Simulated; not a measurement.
Results of a calculation; reference values are marked as such.
Problem. Coulomb parameter of the 5f shell of the mendelevium ion Md2+ in the model configuration [Rn] 5f12 7p1, as a second difference U = [E(n + 1) + E(n - 1) - 2 E(n)] / (1)^2 with all orbitals relaxed. "Bare": the charge of the atom changes with n. "Screened": the 7p shell takes up the change at fixed total charge, which measures U(5f,5f) + U(7p,7p) - 2 U(5f,7p). Level of theory: scalar-relativistic Kohn-Sham, PBE, spin-unpolarised, spherical densities, finite nucleus; Fermi nuclear charge, rms radius 5.89 fm (estimated from 0.836 A^(1/3) + 0.57 fm) (a radial shooting solver on a logarithmic mesh with Libxc functionals). Estimate both.

Solution. U(bare) = 15.199 eV, U(screened by 7p) = 6.386 eV, against the Slater integral F0(5f,5f) = 23.971 eV with frozen orbitals.

Timing: 5 timed runs behind this took 0.23 to 0.25 s of wall time each (median 0.24 s), on one thread (processor not recorded).
